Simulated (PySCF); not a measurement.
Dipole response of At(2+) (astatine, charge +2)

[Xe] 4f14 5d10 6s2 6p3, high-spin 4S determinant. Computed with PySCF 2.14 in def2-QZVPPD with the def2 core potential (60 electrons) (8s7p5d4f1g, 91 functions), with scalar relativity through the core potential. Coupled (time-dependent) response in atomic units; α is the mean over directions.

```
   method  mean α (bohr³)  C₆ (like pair)  S(−4)
CAM-B3LYP           15.66           129.1  42.48
```

S(−4) is the Cauchy moment in α(ω) = α(0) + S(−4) ω² + …

α(iu) at CAM-B3LYP:

```
u (hartree)  α(iu) (bohr³)
          0          15.66
     0.0500          15.56
      0.100          15.25
      0.200          14.16
      0.300          12.70
      0.500          9.754
      0.750          7.014
       1.00          5.266
       1.50          3.366
       2.00          2.397
       3.00          1.427
       5.00         0.6746
```

A single London oscillator, α(iu) = α/(1 + u²/ω²), gives C₆ = (3/4) ω α². Matching the computed C₆ needs ω = 4 × 129.1 / (3 × 15.66²) = 0.702 hartree.

For an ion, C₆ is the dispersion term alone; charge-induced terms of lower order in 1/R come first.

Energies and moments cover only the electrons outside the core potential. Spin-orbit coupling, which splits the p, d and f shells strongly at this Z, is absent. Spin-orbit coupling is strong in this species (close to jj coupling), so the high-spin LS determinant is a model state, not a physical level.
